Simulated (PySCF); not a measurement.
## Telling isomers of C₇H₉OP apart by NMR

Calculated, not measured (PySCF 2.14): PBE0-D3(BJ)/def2-SVP structure, NMR shieldings at PBE0/pcSseg-1/GIAO. Equivalent nuclei averaged, relativity neglected, a single conformation, in vacuum.

Chemical shifts δ = σref − σ; $^{1}$H (σref 31.27) and $^{13}$C (σref 184.41) vs TMS, all at this level. Splittings of carbon signals by F and P are missing where no couplings were computed. Where no couplings were computed, multiplicities follow the n + 1 count of equivalent neighbours, and m marks all less simple cases (inequivalent or close neighbours, rings, F or P nearby). Shifts are as computed. Against solution values, carbons near 30 ppm lie about +2 ppm off and those near 130 ppm about +5 ppm. Of 1313 compounds with measured shifts, 239 miss one by over three times the rms of a fit or turn the order of signals round; such compounds aren't used in these exercises.

(1) Tabulate the signals of `COc1cpccc1C`, `C=CP(=O)(C#CC)C=C`, `C#C[P@@](=O)(C=C)/C=C/C` and their relative energies.

(2) What is the quickest way to tell COc1cpccc1C from C=CP(=O)(C#CC)C=C?

(3) What is the quickest way to tell COc1cpccc1C from C#C[P@@](=O)(C=C)/C=C/C?

(4) What is the quickest way to tell C=CP(=O)(C#CC)C=C from C#C[P@@](=O)(C=C)/C=C/C?

Answers

(1) 
```json
{"SMILES": "COc1cpccc1C", "carbon types": "2×C 3×CH 2×CH3", "δC": "165.1, 155.8, 142.6, 135.3, 133.9, 53.7, 22.0", "δH": "8.44 (m, 1H), 7.86 (m, 1H), 7.70 (m, 1H), 3.82 (s, 3H), 2.34 (s, 3H)", "E rel. (kcal/mol)": "0.0"}
{"SMILES": "C=CP(=O)(C#CC)C=C", "carbon types": "2×C 2×CH 2×CH2 1×CH3", "δC": "143.4, 140.2, 106.9, 80.4, 5.3", "δH": "6.86 (m, 2H), 6.42 (m, 2H), 6.16 (m, 2H), 1.98 (s, 3H)", "E rel. (kcal/mol)": "48.3"}
{"SMILES": "C#C[P@@](=O)(C=C)/C=C/C", "carbon types": "1×C 4×CH 1×CH2 1×CH3", "δC": "158.0, 143.8, 139.8, 129.4, 96.4, 83.7, 23.0", "δH": "7.11 (m, 1H), 6.90 (m, 1H), 6.45 (m, 1H), 6.20 (m, 1H), 5.68 (m, 1H), 2.68 (m, 1H), 2.03 (d, 3H)", "E rel. (kcal/mol)": "52.2"}
```

Energies are electronic energies at PBE0/pcSseg-1 on these geometries, without zero-point or thermal terms, each for the one conformer computed, which needn't be the lowest.

(2) Count the carbon signals: 7 against 5. The first has an aromatic carbon bearing oxygen (C) at 165.1 ppm, the second a terminal =CH2 carbon at 143.4 ppm. In the proton spectra the most deshielded non-exchanging signals are 8.44 (m, 1H) and 6.86 (m, 2H).

(3) Both give the same number of carbon signals, but DEPT or the intensities differ. The first has an aromatic carbon bearing oxygen (C) at 165.1 ppm, the second a terminal =CH2 carbon at 143.8 ppm. Their most deshielded carbons lie at 165.1 and 158.0 ppm. In the proton spectra the most deshielded non-exchanging signals are 8.44 (m, 1H) and 7.11 (m, 1H).

(4) Count the carbon signals: 5 against 7. The first has an alkyne carbon (C) at 106.9 ppm, the second a terminal alkyne carbon (CH) at 96.4 ppm. Their most deshielded carbons lie at 143.4 and 158.0 ppm.

Time and hardware: 3 timed runs behind this (PBE0/pcSseg-1 NMR shielding; inputs of 18 atoms) took 22 to 45 s of wall time each, on one thread of various AMD EPYC and Arm Neoverse processors. The hosts were shared with other jobs.
